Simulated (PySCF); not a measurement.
C4H11NSi.
Numbering: `[H]/[N:6]=[CH:5]\[SiH2:4][CH:2]([CH3:1])[CH3:3]` (hydrogens: H7, H8, H9 on C1; H10 on C2; H11, H12, H13 on C3; H14, H15 on Si4; H16 on C5; H17 on N6)

Level of theory: core-valence-separated Tamm–Dancoff BHandHLYP/aug-pcX-1 (pcseg-1 on H, def2-SVPD on Si) in PySCF, non-relativistic, gas phase, PBE0-D3(BJ)/def2-SVP geometry.

Computed carbon K-edge spectrum, Gaussian lines of 0.6 eV full width, highest printed point 100; it ends one width below the last computed root. BHandHLYP without relativity tends to put these K edges a few eV too low, so spacings mean more than positions.

photon energy (eV), absorption and a bar:
```
    281.5          0 
    281.6          1 
    281.7          4 #
    281.8          9 ###
    281.9         18 #####
    282.0         30 #########
    282.1         43 #############
    282.2         54 ################
    282.3         57 #################
    282.4         52 ################
    282.5         41 ############
    282.6         27 ########
    282.7         16 #####
    282.8          8 ##
    282.9          3 #
    283.0          1 
    283.1          0 
    283.2          0 
    283.3          0 
    283.4          0 
    283.5          0 
    283.6          0 
    283.7          0 
    283.8          0 
    283.9          0 
    284.0          0 
    284.1          0 
    284.2          0 
    284.3          0 
    284.4          0 
    284.5          0 
    284.6          1 
    284.7          1 
    284.8          3 #
    284.9          7 ##
    285.0         12 ####
    285.1         18 #####
    285.2         25 ########
    285.3         32 ##########
    285.4         37 ###########
    285.5         42 #############
    285.6         46 ##############
    285.7         52 ################
    285.8         60 ##################
    285.9         71 #####################
    286.0         83 #########################
    286.1         94 ############################
    286.2        100 ##############################
    286.3         99 ##############################
    286.4         91 ###########################
    286.5         79 ########################
```

**Question.** Assign the maxima to core holes.

**Answer.** 2 maxima:
- 282.3 eV: C5 (C=N carbon), 282.29 eV, f = 0.063, 1s→π*, 100 % of the height at the exact maximum
- 286.2 eV: C1/C3 (methyl carbon), 286.20 eV, f = 0.056, sum of 2, 50 % of the height at the exact maximum; C1/C3 (methyl carbon), 286.40 eV, f = 0.036, sum of 2, 26 % of the height at the exact maximum

Further lines of some strength in the range: C2, 285.26 eV, f = 0.014; C3, 285.40 eV, f = 0.009; C1, 285.44 eV, f = 0.008; C2, 285.73 eV, f = 0.024; C1, 285.89 eV, f = 0.010.

Roots within 0.03 eV on the same or equivalent atoms count as one line; shares under 12 % aren't listed.

Vibrational structure and lifetime widths aren't in the curve. The ionisation threshold wasn't computed; near and above it a finite basis only mimics Rydberg series and continuum.

Time: 43 s wall; peak memory 1.0 GiB. Hardware: an Intel Xeon at 2.70 GHz with one thread, shared host with 64 logical CPUs at a one-minute load of 62.

Shape of the structure used: `[H]/[N:6]=[CH:5]\[SiH2:4][CH:2]([CH3:1])[CH3:3]`: C1–C2–Si4–C5 -58°, C2–Si4–C5–N6 113°.

One conformer stands for the species.
